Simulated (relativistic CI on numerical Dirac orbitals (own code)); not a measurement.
# Line list: Electric-dipole lines, At⁴³⁺

Calculated at this level of theory: Dirac-Coulomb-Breit CI, KLI orbitals optimised for each configuration, model QED, unscaled Slater integrals (own radial code, finite nucleus).

CI space (outside the closed core [Ar] 3d10): 4s2.4p6.4d6, 4s2.4p6.4d5.4f, 4s2.4p5.4d7, 4s2.4p4.4d8, 4s.4p6.4d7, 4s.4p6.4d6.4f, 4p6.4d8, 4s.4p5.4d8, 4s2.4p6.4d5.5s, 4s2.4p6.4d5.5d, 4s2.4p4.4d7.5s, 4s2.4p6.4d4.5s2, 4s.4p6.4d6.5s, 4s2.4p6.4d5.6s, 4p6.4d7.5s, 4p6.4d7.5p. Levels of other configurations are missing.

```
λ vac (nm)                  Lower                       Upper   A (s⁻¹)        gf  Branching (%)
    4.5757   4s2.4p6.4d6 5D_4 [5]  4s2.4p6.4d5.4f 3H°_5 [163]  6.26e+10  2.16e-01           20.0
    4.6106   4s2.4p6.4d6 5D_3 [4]  4s2.4p6.4d5.4f 3F°_4 [156]  1.47e+11  4.21e-01           38.3
    4.6148   4s2.4p6.4d6 5D_3 [4]  4s2.4p6.4d5.4f 3F°_4 [154]  4.64e+10  1.33e-01           69.7
    4.6274   4s2.4p6.4d6 5D_4 [5]  4s2.4p6.4d5.4f 3F°_4 [156]  1.16e+11  3.35e-01           30.2
    4.6305   4s2.4p6.4d6 5D_3 [4]     4s2.4p5.4d7 3G°_4 [151]  5.22e+10  1.51e-01           24.0
    4.6363   4s2.4p6.4d6 5D_3 [4]  4s2.4p6.4d5.4f 3D°_3 [149]  9.12e+10  2.06e-01           38.5
    4.6425   4s2.4p6.4d6 5D_4 [5]  4s2.4p6.4d5.4f 3G°_3 [152]  5.85e+10  1.32e-01           36.5
    4.6454   4s2.4p6.4d6 3G_5 [7]  4s2.4p6.4d5.4f 3I°_6 [165]  1.00e+11  4.21e-01           43.7
    4.6513   4s2.4p6.4d6 3G_5 [7]  4s2.4p6.4d5.4f 3H°_5 [163]  1.32e+11  4.70e-01           42.0
    4.6533   4s2.4p6.4d6 5D_4 [5]  4s2.4p6.4d5.4f 3D°_3 [149]  1.13e+11  2.57e-01           47.7
    4.6536   4s2.4p6.4d6 3H_6 [8]  4s2.4p6.4d5.4f 3I°_6 [165]  1.29e+11  5.43e-01           56.1
    4.6558   4s2.4p6.4d6 5D_4 [5]  4s2.4p6.4d5.4f 3G°_5 [148]  5.65e+10  2.02e-01           28.5
    4.6596   4s2.4p6.4d6 3H_6 [8]  4s2.4p6.4d5.4f 3H°_5 [163]  1.08e+11  3.87e-01           34.5
    4.6653  4s2.4p6.4d6 3F_3 [15]  4s2.4p6.4d5.4f 3G°_3 [200]  1.19e+11  2.72e-01           69.4
    4.6866   4s2.4p6.4d6 5D_1 [6]  4s2.4p6.4d5.4f 5F°_1 [144]  1.39e+11  1.37e-01           61.4
    4.6957  4s2.4p6.4d6 3D_3 [10]  4s2.4p6.4d5.4f 3H°_4 [168]  1.59e+11  4.72e-01           73.2
    4.7018  4s2.4p6.4d6 3D_3 [10]  4s2.4p6.4d5.4f 5F°_2 [167]  1.60e+11  2.66e-01           83.4
    4.7026   4s2.4p6.4d6 5D_1 [6]  4s2.4p6.4d5.4f 5F°_2 [143]  1.00e+11  1.66e-01           60.0
    4.7036  4s2.4p6.4d6 1G_4 [14]  4s2.4p6.4d5.4f 3I°_5 [184]  1.03e+11  3.74e-01           83.8
    4.7048   4s2.4p6.4d6 3G_5 [7]  4s2.4p6.4d5.4f 3F°_4 [156]  9.32e+10  2.78e-01           24.3
    4.7050   4s2.4p6.4d6 5D_4 [5]  4s2.4p6.4d5.4f 3G°_5 [138]  7.00e+10  2.56e-01           38.4
    4.7083  4s2.4p6.4d6 1G_4 [14]  4s2.4p6.4d5.4f 3G°_3 [183]  1.80e+11  4.19e-01           73.6
    4.7088   4s2.4p6.4d6 3F_4 [1]   4s2.4p6.4d5.4f 3G°_5 [55]  1.66e+11  6.07e-01           99.8
    4.7155   4s2.4p6.4d6 3H_6 [8]  4s2.4p6.4d5.4f 3G°_5 [155]  1.02e+11  3.75e-01           78.0
    4.7240   4s2.4p6.4d6 3H_6 [8]  4s2.4p6.4d5.4f 3L°_7 [153]  1.77e+11  8.88e-01          100.0
    4.7255   4s2.4p6.4d6 3G_5 [7]     4s2.4p5.4d7 3G°_4 [151]  1.24e+11  3.74e-01           57.1
    4.7264  4s2.4p6.4d6 3D_3 [10]  4s2.4p6.4d5.4f 5G°_3 [160]  1.67e+11  3.91e-01           75.8
    4.7386   4s2.4p6.4d6 3G_5 [7]  4s2.4p6.4d5.4f 3I°_6 [147]  7.42e+10  3.25e-01           47.2
    4.7412   4s2.4p6.4d6 5D_3 [4]  4s2.4p6.4d5.4f 3P°_2 [129]  8.79e+10  1.48e-01           85.9
    4.7420   4s2.4p6.4d6 3G_5 [7]     4s2.4p5.4d7 1G°_4 [145]  8.47e+10  2.57e-01           51.5
    4.7426   4s2.4p6.4d6 3H_6 [8]  4s2.4p6.4d5.4f 3G°_5 [148]  1.24e+11  4.60e-01           62.6
    4.7469   4s2.4p6.4d6 5D_4 [5]  4s2.4p6.4d5.4f 5F°_4 [132]  7.25e+10  2.20e-01           47.8
    4.7472   4s2.4p6.4d6 3H_6 [8]  4s2.4p6.4d5.4f 3I°_6 [147]  8.19e+10  3.60e-01           52.1
    4.7523   4s2.4p6.4d6 3P_0 [3]   4s2.4p6.4d5.4f 5F°_1 [60]  1.02e+11  1.03e-01           87.5
    4.7533   4s2.4p6.4d6 3P_2 [2]   4s2.4p6.4d5.4f 3G°_3 [57]  1.46e+11  3.45e-01           94.4
    4.7621   4s2.4p6.4d6 3P_2 [2]   4s2.4p6.4d5.4f 5D°_2 [56]  1.60e+11  2.73e-01           98.5
    4.7850   4s2.4p6.4d6 3G_5 [7]  4s2.4p6.4d5.4f 3G°_5 [138]  6.24e+10  2.35e-01           34.2
    4.7988   4s2.4p6.4d6 3F_4 [1]   4s2.4p6.4d5.4f 3F°_4 [52]  1.72e+11  5.34e-01           97.9
    4.7996   4s2.4p6.4d6 5D_4 [5]  4s2.4p6.4d5.4f 3G°_3 [124]  7.56e+10  1.83e-01           51.0
    4.8283   4s2.4p6.4d6 3G_5 [7]  4s2.4p6.4d5.4f 5F°_4 [132]  6.57e+10  2.07e-01           43.3
    4.8329   4s2.4p6.4d6 3P_2 [2]      4s2.4p5.4d7 3P°_1 [53]  2.13e+11  2.24e-01           92.2
    4.8418   4s2.4p6.4d6 3F_4 [1]      4s2.4p5.4d7 3D°_3 [49]  2.60e+11  6.40e-01           93.1
    4.9214   4s2.4p6.4d6 3F_4 [1]      4s2.4p5.4d7 3F°_4 [48]  3.55e+10  1.16e-01           79.5
    5.0191   4s2.4p6.4d6 3F_4 [1]      4s2.4p5.4d7 3F°_4 [45]  2.66e+10  9.03e-02           78.1
    5.0713   4s2.4p6.4d6 3H_6 [8]      4s2.4p5.4d7 3H°_6 [94]  3.24e+10  1.62e-01           93.5
```

Terms are leading LS components. Brackets give the number of a level in order of energy, since labels repeat. The list gives strong lines, with weight on those to low levels, without lines whose two gauges differ by over a factor of 2.5, among the lowest 200 of 2810 levels, so that lines to higher ones, which can be the strongest, are missing. Levels whose partners in the same complex of configurations lie outside the list can be far off, and so can their lines. Rates are taken at the computed energies, electric ones in the length gauge.

At this charge energies of transitions that change n are usually good to better than 1 %, and those within a shell (Δn = 0) to a few per cent.

LS names give the leading component of a level, which can be under half, so a name can repeat, a term be missing and a line seem to break the LS rules.

The calculation behind this took 1.3 s of wall time on one thread (processor not recorded).
